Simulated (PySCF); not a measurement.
- GIAO PBE0/pcSseg-1 shieldings
- geometry: GFN2-xTB
- program: PySCF 2.14
- averaged over atoms made equivalent by symmetry, fast rotation or ring inversion, no relativistic terms, no solvent, one computed conformer

Shifts are taken against calculated references (same method and geometry level): TMS for 1H (σ = 31.72 ppm), 13C (σ = 186.93 ppm). Shifts are as computed. Against solution values, carbons near 30 ppm lie about +3 ppm off and those near 130 ppm about +5 ppm. Of 1211 compounds with measured shifts, 218 miss one by over three times the rms of a fit or turn the order of signals round; such compounds aren't used in these exercises. OH and NH positions are gas-phase values without hydrogen bonding to other molecules.

Q: Order these molecules by the shift of their most deshielded carbon-bound hydrogen, lowest δ first.
A. FCc1cccc(O[SiH3])c1
B. CC(=O)CP(C)C
C. FC(F)OC1CCC1
D. N#C[C@@]12CCC[C@@H]1[C@H]2F

A: B (2.46 ppm, hydrogen on an sp3 CH2 bonded to P, α to a carbonyl), D (3.88 ppm, hydrogen on a three-membered-ring carbon), C (6.17 ppm, hydrogen on an sp3 CH bonded to 2 F and O), A (7.60 ppm, hydrogen on an aromatic CH).

Q: Order these molecules by the shift of their most shielded carbon-bound hydrogen, lowest δ first.
A. CC(F)(F)OC1CC1
B. N#C[C@@]12CCC[C@@H]1[C@H]2F
C. FC(F)OC1CCC1
D. C=NC(=C)O[SiH2]O
E. FCc1cccc(O[SiH3])c1

A: A (0.60 ppm, hydrogen on a three-membered-ring carbon), B (1.30 ppm, hydrogen on an sp3 CH2 in a ring), C (1.72 ppm, hydrogen on an sp3 CH2 in a ring), D (4.00 ppm, hydrogen on a β carbon of an enol-ether or enamine type C=C), E (5.94 ppm, hydrogen on an sp3 CH2 bonded to F, on an aromatic ring).

Q: How many 13C and 1H signals does each give (equivalence by symmetry and fast rotation, but not about amide C–N or C=N bonds)? `FC(F)OC1CCC1`, `CC(=O)CP(C)C`, `C=NC(=C)O[SiH2]O`, `CC(F)(F)OC1CC1`, `FCc1cccc(O[SiH3])c1`, `N#C[C@@]12CCC[C@@H]1[C@H]2F`

A: FC(F)OC1CCC1: 4 C, 6 H; CC(=O)CP(C)C: 4 C, 3 H; C=NC(=C)O[SiH2]O: 3 C, 6 H; CC(F)(F)OC1CC1: 4 C, 4 H; FCc1cccc(O[SiH3])c1: 7 C, 6 H; N#C[C@@]12CCC[C@@H]1[C@H]2F: 7 C, 8 H.

Run times: 6 timed runs behind this (PBE0/pcSseg-1 NMR shielding; inputs of 14 to 19 atoms) needed 17 to 43 s of wall time each (median 28 s), on one thread of various Arm Neoverse and Intel Xeon processors. The hosts were shared, so the times are rough.
